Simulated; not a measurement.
Results of a calculation; reference values are marked as such.
Th+, configuration [Rn] 6d1 7s2 (the NIST ground configuration).

Code: a radial shooting solver on a logarithmic mesh with Libxc functionals. Model: scalar-relativistic Kohn-Sham, PBE, spin-unpolarised, spherical densities, point nucleus.

Energy parts (eV):
| part | energy |
|---|---|
| total | -719670.02 |
| kinetic | 839907.00 |
| electron-nucleus | -1815261.20 |
| Hartree | 268016.41 |
| exchange-correlation | -12332.24 |

Orbitals (lengths in bohr, moments of r in powers of bohr):
orbital  occ.  eigenvalue (eV)      <r^2>
1s          2        -110071.4  0.0002779
2s          2        -20416.88   0.004166
2p          6        -17077.61   0.003689
3s          2        -5122.800    0.02669
3p          6        -4190.957    0.02843
3d         10        -3357.660    0.02364
4s          2        -1293.717     0.1240
4p          6        -989.2080     0.1442
4d         10        -674.2081     0.1581
4f         14        -336.9673     0.1610
5s          2        -290.8067     0.5430
5p          6        -198.0997     0.6909
5d         10         -98.4256     0.9790
6s          2         -53.3346      2.612
6p          6         -30.6044      3.889
6d          1          -9.5219      9.334
7s          2         -10.0920      15.39

The highest occupied level is 6d at -9.522 eV. For comparison, the ionisation energy in NIST's Atomic Spectra Database is 12.1 eV (measured). In exact Kohn-Sham theory the highest level is minus the ionisation energy, but local and semilocal functionals leave it too shallow, through self-interaction and a potential that decays too fast; potentials with the right tail come closer. The density falls to 0.001 e/bohr^3 at r = 5.09 bohr.

Beside tabulated values, note that spin-unpolarised runs miss the spin-polarisation part of the exchange energy of open shells, and scalar-relativistic runs lack spin-orbit coupling.

The run behind this took 0.24 s of wall time on one thread (processor not recorded).
